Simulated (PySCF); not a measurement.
**$^{29}$Si shieldings along a series**

GIAO PBE0/pcSseg-1 on GFN2-xTB geometries (PySCF 2.14, gas phase, non-relativistic):

```tsv
SMILES	IAO charge (e) of Si	σ(Si) (ppm)
C[C@H](S)C(=O)C[SiH3]	0.620	416.6
C[C@@H](C(=O)C[SiH3])S(C)(=O)=O	0.618	430.5
[H]/N=C/[C@@H](C)C(=O)C[SiH3]	0.626	415.9
C[C@@H](CC#N)C(=O)C[SiH3]	0.624	414.5
CCC(=O)C[SiH3]	0.622	414.9
C/N=C\[C@H](C)C(=O)C[SiH3]	0.624	414.8
C[C@@H](C(=O)C[SiH3])S(=O)(=O)O	0.629	402.3
C#C[C@H](C)C(=O)C[SiH3]	0.625	415.5
```

**Question.** Fit σ(Si) as a line in the IAO charge of Si. How well does it hold?

**Answer.** σ = 1587.7 − 1879.8 x, with x in e; correlation -0.86, rms deviation 3.6 ppm, largest 5.6 ppm at `C[C@H](S)C(=O)C[SiH3]`. A charge says how many electrons sit at the atom, not how easily they circulate, so such a line holds only within like compounds.

**Question.** A further member, `C[C@H](C(=O)C[SiH3])C(Cl)(Cl)Cl`, has x = 0.625. What does the line predict, and what does the calculation give?

**Answer.** The line gives 412.8 ppm; the calculation 410.0 ppm, a difference of -2.8 ppm, within the usual scatter of the fit.

Timing: 9 timed runs behind this (PBE0/pcSseg-1 NMR shielding; inputs of 16 to 22 atoms) needed 16 s to 3.6 min of wall time each (median 30 s), on one thread of Intel Xeon 6975P-C or Intel Xeon at 2.5 GHz. The hosts were shared with other jobs, which can slow a run.
